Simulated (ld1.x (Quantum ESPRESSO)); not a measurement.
**Varying the PAW potential for neptunium (Np)**

Base potential:

```json
{
  "Element": "neptunium",
  "Generator": "ld1.x (Quantum ESPRESSO) 7.5",
  "Type": "PAW",
  "Functional": "PBEsol",
  "Relativity": "non-relativistic",
  "Frozen core": "[Xe] 4f14 5d10",
  "Valence charge": "15",
  "Reference configuration": "5f4 6s2 6p6 6d1 7s1 7p0 (charge +1)",
  "Partial waves": "6s (bound): rcut 2.65, rcutus 3.00 bohr; 7s (bound): rcut 2.65, rcutus 3.00 bohr; 6p (bound): rcut 2.40, rcutus 2.65 bohr; 7p (bound, empty): rcut 2.40, rcutus 2.65 bohr; 6d (bound): rcut 2.45, rcutus 2.90 bohr; 6d channel at 2.95 Ry: rcut 2.45, rcutus 2.90 bohr; 5f (bound): rcut 1.05, rcutus 1.25 bohr; 5f channel at -0.5 Ry: rcut 1.05, rcutus 1.25 bohr",
  "Local potential": "all-electron potential smoothed inside 2.75 bohr (lloc = -2)",
  "Core correction": "a·sin(br)/r model core, default radius (ld1.x builds one for every PAW set, though the input has nlcc=.false.)",
  "Augmentation charge": "PSQ, inside the norm-conserving radii"
}
```

All-electron outer shells of the reference configuration (PBEsol, non-relativistic, ld1.x):

```
shell  level (eV)  outermost node (bohr)  outermost maximum (bohr)
   5p     -204.89                   0.42                      0.73
   5d     -116.28                   0.42                      0.78
   6s      -42.58                   0.87                      1.52
   6p      -28.47                   0.91                      1.66
   5f      -16.79                   0.42                      0.96
   6d       -9.08                   1.04                      2.21
   7s       -7.95                   1.97                      3.78
   7p       -5.36                   2.24                      4.56
```

Cutoffs, loose and tight: the cutoffs (Ry, on a coarse ladder) from which the occupation-weighted sum of valence levels, in a spherical-Bessel basis at the reference potential, stays within 10 and 1 mRy of its value at 400 Ry. They do not see the model core or the augmentation charge, which bear on the density cutoff. Test errors are all-electron minus pseudo excitation energies from the reference, over the configurations 5f4 6s2 6p6 6d1 7s2 7p0; 5f4 6s2 6p6 6d1 7s0 7p0; 5f4 6s2 6p6 6d0 7s0 7p0; 5f5 6s2 6p6 6d1 7s0 7p0; 5f4 6s2 6p6 6d1 7s0 7p1; 5f4 6s2 6p6 6d2 7s1 7p0; 5f3 6s2 6p6 6d0 7s0 7p0. A dash means not determined; rows that change the core or the reference have their own tests. The largest error is taken over the tests solved by every variant that gives reliable tests at all: 5f4 6s2 6p6 6d0 7s0 7p0; 5f4 6s2 6p6 6d1 7s0 7p0; 5f4 6s2 6p6 6d1 7s0 7p1; 5f5 6s2 6p6 6d1 7s0 7p0.

A true bound ghost makes a file unfit for plane-wave use even where its test errors are small: the radial tests pick states by their node count and pass the ghost by.

Cutoffs are not given where the Bessel-basis levels miss the radial ones by over 6 mRy, ghosts where they miss by over 20 mRy; a channel whose overlap is not positive is not tested.

A file whose overlap is not positive is unfit for use, and its test errors describe a broken file.

```csv
change,outcome,"cutoff, loose","cutoff, tight",bound ghosts,largest test error (meV)
base,"generated, overlap not positive",–,–,not determined (overlap not positive),-162
"wave 6d channel at 2.95 Ry: rcut 2.45, rcutus 2.90 bohr becomes 6d channel at -0.19 Ry: rcut 2.45, rcutus 2.90 bohr","generated, overlap not positive",–,–,not determined (overlap not positive),-160
"core [Rn], valence charge 7; reference 5f4 6d1 7s1 7p0; waves now 7s (bound): rcut 3.85, rcutus 4.10 bohr; 7s channel at 2.6 Ry: rcut 3.85, rcutus 4.10 bohr; 7p (bound): rcut 3.25, rcutus 3.80 bohr; 7p channel at 3.2 Ry: rcut 3.25, rcutus 3.80 bohr; 6d (bound): rcut 2.70, rcutus 3.45 bohr; 6d channel at 2.95 Ry: rcut 2.70, rcutus 3.45 bohr; 5f (bound): rcut 1.10, rcutus 1.45 bohr; 5f channel at -0.5 Ry: rcut 1.10, rcutus 1.45 bohr; local potential all-electron potential smoothed inside 3.50 bohr (lloc = -1); core correction Bessel-smoothed model core, default radius (core density twice the valence density)",failed: new_paw_hamiltonian: negative rho,–,–,–,–
"waves 5f (bound): rcut 1.05, rcutus 1.24 bohr; 5f channel at -0.5 Ry: rcut 1.05, rcutus 1.24 bohr","generated, overlap not positive",–,–,not determined (overlap not positive),-162
"waves 6d (bound): rcut 2.45, rcutus 3.28 bohr; 6d channel at 2.95 Ry: rcut 2.45, rcutus 3.28 bohr","generated, overlap not positive",–,–,not determined (overlap not positive),-163
"all radii but the core radius scaled by about 1.20 (s 3.60, p 3.18, d 3.48, f 1.50 bohr, rcut 3.18/2.88/2.94/1.26); local potential all-electron potential smoothed inside 3.30 bohr (lloc = -2)",failed: new_paw_hamiltonian: negative rho,–,–,–,–
local potential all-electron potential smoothed inside 1.42 bohr (lloc = -2),generated,90 Ry,160 Ry,s,test run stopped at test 1 of 7 (negative rho)
"waves 6s (bound): rcut 2.65, rcutus 2.82 bohr; 7s (bound): rcut 2.65, rcutus 2.82 bohr",generated,90 Ry,160 Ry,none,-53
"waves 6p (bound): rcut 2.40, rcutus 2.76 bohr; 7p (bound): rcut 2.40, rcutus 2.76 bohr","generated, overlap not positive",–,–,not determined (overlap not positive),-240
"waves 5f (bound): rcut 0.98, rcutus 1.04 bohr; 5f channel at -0.5 Ry: rcut 0.98, rcutus 1.04 bohr","generated, overlap not positive",–,–,not determined (overlap not positive),-158
```

(1) What comes out with this change to the base: type TM; waves now 6p (bound): rc 2.65 bohr; 6d (bound): rc 2.90 bohr; 5f (bound): rc 1.25 bohr; 6s (bound): rc 3.00 bohr; local potential the s channel; core correction none?

(2) What comes out with this change to the base: reference 5f4 6s2 6p6 6d1 7s2 7p0?

## Answers

(1) outcome: generated, misses its reference levels by 7.58 eV; bound ghosts: not determined; largest test error (meV): +13385.

(2) outcome: generated, overlap not positive; bound ghosts: not determined (overlap not positive); largest test error (meV): +165. A file whose overlap is not positive is unfit for use, and its test errors describe a broken file.

Run times: 12 timed runs behind this (2 unconverged or failed) lasted 0.21 to 21 s of wall time each (median 9.7 s), on one thread (processor not recorded).
